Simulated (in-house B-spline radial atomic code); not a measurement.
Successive ionisation energies of dubnium; each step leads to the configuration of the next row (after the last: [Ar] 3d3/2(4) 3d5/2(3)). Dirac energy differences include first-order Breit, QED and recoil terms. NIST's values go from ground level to ground level; the uncertainty of those that are theory runs from under 0.1 % in few-electron ions to several per cent in heavy many-electron ones. Computed with a B-spline radial code for spherical atoms: Dirac-Hartree-Fock, jj configuration that fills j = l - 1/2 first, finite nuclei.

A number in brackets counts the electrons of a j subshell.

| ion | configuration | ionisation energy (eV) | tabulated value (eV) | computed minus tabulated (eV) | highest orbital | largest mean radius (bohr) |
| --- | --- | --- | --- | --- | --- | --- |
| Db72+ | [Ar] 3d10 4s2 4p1/2(2) 4p3/2(1) | 5533.9 | 5530 | 4 | 4p3/2 | 0.25746 |
| Db73+ | [Ar] 3d10 4s2 4p1/2(2) | 6278.1 | 6280 | -2 | 4p1/2 | 0.23407 |
| Db74+ | [Ar] 3d10 4s2 4p1/2(1) | ? | ? | ? | ? | ? |
| Db75+ | [Ar] 3d10 4s2 | 6654.5 | 6650 | 4 | 4s1/2 | 0.23273 |
| Db76+ | [Ar] 3d10 4s1 | 6758.6 | 6760 | -1 | 4s1/2 | 0.23193 |
| Db77+ | [Ar] 3d10 | 10421.2 | 10420 | 1 | 3d5/2 | 0.12857 |
| Db78+ | [Ar] 3d3/2(4) 3d5/2(5) | ? | ? | ? | ? | ? |
| Db79+ | [Ar] 3d3/2(4) 3d5/2(4) | 10824.7 | 10820 | 5 | 3d5/2 | 0.12758 |

(1) Fill in the row of Db74+.

(2) Fill in the row of Db78+.

(3) Where is the largest jump?

Answers

(1) ionisation energy (eV): 6384.1; tabulated value (eV): 6380; computed minus tabulated (eV): 4; highest orbital: 4p1/2; largest mean radius (bohr): 0.2334.

(2) ionisation energy (eV): 10622.2; tabulated value (eV): 10610; computed minus tabulated (eV): 12; highest orbital: 3d5/2; largest mean radius (bohr): 0.12807.

(3) From Db76+ to Db77+, by a factor of 1.54 (6758.6 to 10421 eV); the highest orbital goes from 4s1/2 to 3d5/2.

Time and hardware: 9 timed runs behind this needed 0.25 to 0.89 s of wall time each (median 0.36 s), on one thread (processor not recorded).
